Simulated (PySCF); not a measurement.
**Assignment exercise: C6H13AlO**

Geometry:
```csv
atom,x (Å),y (Å),z (Å)
C1,3.406,-0.489,0.273
C2,2.840,0.862,-0.120
O3,1.455,0.927,-0.007
Al4,0.145,0.480,0.983
C5,-1.648,0.862,0.298
C6,-1.841,0.535,-1.208
C7,-2.438,-0.821,-0.787
C8,-2.699,-0.236,0.613
H9,3.178,-0.724,1.325
H10,4.500,-0.510,0.149
H11,2.977,-1.286,-0.356
H12,3.118,1.086,-1.167
H13,3.310,1.652,0.497
H14,0.415,-0.232,2.382
H15,-1.934,1.887,0.597
H16,-0.957,0.530,-1.866
H17,-2.605,1.180,-1.671
H18,-1.667,-1.610,-0.758
H19,-3.297,-1.209,-1.355
H20,-3.717,0.181,0.689
H21,-2.542,-0.896,1.484
```

PySCF 2.14 calculation with PBE0/pcSseg-1 with gauge-including orbitals and coordinates at the PBE0-D3(BJ)/def2-SVP level; one conformer, in vacuum, no relativistic terms, equivalent nuclei averaged.

Scale: ¹³C (184.41 ppm) and ¹H (31.27 ppm) vs TMS (reference shieldings calculated alike).

Problem. Assign these signals to the numbered atoms. ¹³C{¹H} NMR (computed): δ 63.0, 27.4, 26.2, 23.7, 18.7.

Solution. 
```tsv
δ (ppm)	atoms	environment	reason
63.0	C2	sp3 CH2 bonded to O	pulled downfield by the heteroatom
27.4	C7	sp3 CH2 in a ring	a saturated carbon with 2 carbon neighbours and no heteroatom attached
26.2	C6/C8	sp3 CH2 in a ring	–
23.7	C1	methyl carbon	aliphatic region, no heteroatom directly attached
18.7	C5	sp3 CH bonded to Al	–
```

C7 and C6/C8 lie closer than the usual error of such a calculation, so a measured spectrum could show them in the other order.

Problem. Assign these signals to the numbered atoms. ¹H NMR (600 MHz, computed): δ 4.93 (br, 1H), 4.12 (q, 2H), 2.28 (m, 2H), 1.92 (m, 2H), 1.87 (m, 1H), 1.68 (m, 1H), 1.34 (t, 3H), 0.98 (m, 1H).

Solution. 
| δ (ppm) | atoms | environment | reason |
| --- | --- | --- | --- |
| 4.93 | H14 | hydrogen on an aluminium bonded to C, O | – |
| 4.12 | H12/H13 | hydrogen on an sp3 CH2 bonded to O | its carbon carries O, which withdraws density |
| 2.28 | H17/H20 | hydrogen on an sp3 CH2 in a ring | – |
| 1.92 | H16/H21 | hydrogen on an sp3 CH2 in a ring | – |
| 1.87 | H19 | hydrogen on an sp3 CH2 in a ring | far from electronegative atoms and π systems |
| 1.68 | H18 | hydrogen on an sp3 CH2 in a ring | – |
| 1.34 | H9/H10/H11 | hydrogen on a methyl carbon | – |
| 0.98 | H15 | hydrogen on an sp3 CH bonded to Al | – |

H16/H21 and H19 lie closer than the usual error of such a calculation, so a measured spectrum could show them in the other order.

Hydrides on Al or Ga are broadened by the quadrupolar metal nucleus. Shifts are as computed. Against solution values, carbons near 30 ppm lie about +2 ppm off and those near 130 ppm about +5 ppm. Of 1211 compounds with measured shifts, 218 miss one by over three times the rms of a fit or turn the order of signals round; such compounds aren't used in these exercises. Multiplicities follow the n + 1 count of equivalent neighbours, as no J values were calculated; m marks all less simple cases, F and P coupling included.

The PBE0/pcSseg-1 NMR shielding run behind this (21 atoms in its input) needed 38 s of wall time on one thread (processor not recorded).
